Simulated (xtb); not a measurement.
Y(acac)3 (C₁₅H₂₁O₆Y), SMILES CC1=CC(C)=[O]->[Y]23([O]1)([O]C(C)=CC(C)=[O]->2)[O]C(C)=CC(C)=[O]->3. All values are semi-empirical tight-binding results from xtb (GFN2-xTB unless named), good for trends rather than for accurate numbers. Geometry: GFN2-xTB. One conformer was computed; it need not be the lowest.

Optimised geometry:

```xyz
43

Y     -0.0082     0.0381    -0.0141
C     -2.3550    -3.7247    -0.0326
C     -1.2911    -2.7191     0.3632
C     -0.3906    -3.1056     1.3626
C      0.6459    -2.3025     1.8520
C      1.5241    -2.8955     2.9369
O      0.9095    -1.1276     1.4684
O     -1.2923    -1.6058    -0.2347
H     -2.9438    -4.0094     0.8362
H     -3.0044    -3.2868    -0.7858
H     -1.8866    -4.6196    -0.4361
H     -0.5039    -4.0922     1.7862
H      0.9264    -3.1121     3.8195
H      1.9719    -3.8243     2.5913
H      2.3065    -2.1874     3.1963
C      3.3356    -1.1374    -2.6742
C      2.5286    -0.3108    -1.6918
C      3.1272     0.8540    -1.1979
C      2.5272     1.7306    -0.2865
C      3.3287     2.9495     0.1272
O      1.3764     1.5930     0.2172
O      1.3737    -0.7275    -1.3925
H      4.2910    -1.4154    -2.2357
H      2.7792    -2.0334    -2.9360
H      3.5284    -0.5574    -3.5740
H      4.1209     1.0936    -1.5452
H      4.2454     2.6390     0.6234
H      3.5961     3.5369    -0.7480
H      2.7381     3.5571     0.8076
C     -2.5819     2.5661    -2.5854
C     -2.0448     1.9030    -1.3319
C     -2.7183     2.1676    -0.1337
C     -2.3548     1.6474     1.1137
C     -3.2089     2.0453     2.3019
O     -1.3758     0.8788     1.3326
O     -1.0290     1.1617    -1.4559
H     -2.5771     3.6472    -2.4674
H     -1.9625     2.2901    -3.4345
H     -3.6059     2.2467    -2.7651
H     -3.5780     2.8195    -0.1746
H     -3.1666     3.1227     2.4443
H     -4.2450     1.7639     2.1294
H     -2.8400     1.5486     3.1952
```

For metal compounds this method's bond lengths and energies can be far off.

Estimate the properties. (Estimate from the structure and the level; the computed values follow.)


* **orbital gap**: 2.21 eV
* **zero-point energy**: 204.8 kcal/mol
* **G − E(el) at 298.15 K (modified RRHO)**: 165.9 kcal/mol

Computed atomic charges and the Wiberg bond orders between heavy atoms:
charges (e) Y1 0.70, C2 -0.13, C3 0.23, C4 -0.15, C5 0.23, C6 -0.13, O7 -0.36, O8 -0.36, H9 0.06, H10 0.07, H11 0.07, H12 0.04, H13 0.07, H14 0.06, H15 0.07, C16 -0.13, C17 0.23, C18 -0.15, C19 0.23, C20 -0.13, O21 -0.36, O22 -0.36, H23 0.06, H24 0.07, H25 0.07, H26 0.04, H27 0.07, H28 0.06, H29 0.07, C30 -0.13, C31 0.23, C32 -0.15, C33 0.23, C34 -0.13, O35 -0.36, O36 -0.36, H37 0.06, H38 0.07, H39 0.07, H40 0.04, H41 0.07, H42 0.06, H43 0.07. Bond orders C2–C3 0.99, C3–C4 1.33, C4–C5 1.33, C5–C6 0.99, Y1–O7 0.43, C5–O7 1.46, Y1–O8 0.43, C3–O8 1.46, C16–C17 0.99, C17–C18 1.33, C18–C19 1.33, C19–C20 0.99, Y1–O21 0.44, C19–O21 1.46, Y1–O22 0.43, C17–O22 1.46, C30–C31 0.99, C31–C32 1.33, C32–C33 1.33, C33–C34 0.99, Y1–O35 0.43, C33–O35 1.46, Y1–O36 0.44, C31–O36 1.46.
